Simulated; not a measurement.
All-electron atom: At in [Hg] 6p5.

All-electron calculation, scalar-relativistic Kohn-Sham, PBE, spin-unpolarised, spherical densities, finite nucleus; Fermi nuclear charge, rms radius 5.5391 fm. Program: a radial shooting solver on a logarithmic mesh with Libxc functionals.

Energy parts (hartree):
part                       energy
total                 -22859.9371
kinetic                26097.2686
electron-nucleus      -57264.1911
Hartree                 8718.0119
exchange-correlation    -411.0266

Orbitals (lengths in bohr, moments of r in powers of bohr; <r^-3> diverges for s and p1/2; r(max) is where P^2 peaks):
1s: occ. 2; eigenvalue (hartree) -3522.685; r(max) 0.009303; <r^4> 2.954e-07; <r^2> 0.0003253
2s: occ. 2; eigenvalue (hartree) -638.6926; r(max) 0.05433; <r^4> 0.00004198; <r^2> 0.004911
2p: occ. 6; eigenvalue (hartree) -543.4470; r(max) 0.04555; <r^4> 0.00003569; <r^-3> 34170; <r^2> 0.004236
3s: occ. 2; eigenvalue (hartree) -155.8398; r(max) 0.1533; <r^4> 0.001496; <r^2> 0.03151
3p: occ. 6; eigenvalue (hartree) -128.8023; r(max) 0.1542; <r^4> 0.001698; <r^-3> 8037; <r^2> 0.03294
3d: occ. 10; eigenvalue (hartree) -102.4237; r(max) 0.1257; <r^4> 0.001304; <r^-3> 952.5; <r^2> 0.02731
4s: occ. 2; eigenvalue (hartree) -36.70258; r(max) 0.3435; <r^4> 0.03184; <r^2> 0.1489
4p: occ. 6; eigenvalue (hartree) -27.84356; r(max) 0.3636; <r^4> 0.04308; <r^-3> 2018; <r^2> 0.1713
4d: occ. 10; eigenvalue (hartree) -17.96028; r(max) 0.3684; <r^4> 0.05654; <r^-3> 213.6; <r^2> 0.1903
4f: occ. 14; eigenvalue (hartree) -7.14841; r(max) 0.3275; <r^4> 0.08088; <r^-3> 44.99; <r^2> 0.2071
5s: occ. 2; eigenvalue (hartree) -6.84794; r(max) 0.7362; <r^4> 0.6897; <r^2> 0.6962
5p: occ. 6; eigenvalue (hartree) -4.29388; r(max) 0.8197; <r^4> 1.187; <r^-3> 408.9; <r^2> 0.9011
5d: occ. 10; eigenvalue (hartree) -1.45648; r(max) 0.9648; <r^4> 3.400; <r^-3> 30.88; <r^2> 1.447
6s: occ. 2; eigenvalue (hartree) -0.71103; r(max) 1.714; <r^4> 28.19; <r^2> 4.307
6p: occ. 5; eigenvalue (hartree) -0.24508; r(max) 2.174; <r^4> 107.3; <r^-3> 39.40; <r^2> 7.989

The highest occupied level is 6p at -6.669 eV. For comparison, the ionisation energy in NIST's Atomic Spectra Database is 9.318 eV (measured). In exact Kohn-Sham theory the highest level is minus the ionisation energy, but local and semilocal functionals leave it too shallow, through self-interaction and a potential that decays too fast; potentials with the right tail come closer. Summed over all electrons, <r^2> = 76.53 bohr^2, which gives a Langevin (diamagnetic) susceptibility term of -60.6 x 10^-6 cm^3/mol.

Beside tabulated values, note that spin-unpolarised runs miss the spin-polarisation part of the exchange energy of open shells, and scalar-relativistic runs lack spin-orbit coupling.

Run time: the run behind this took 3.2 s of wall time on one thread (processor not recorded).
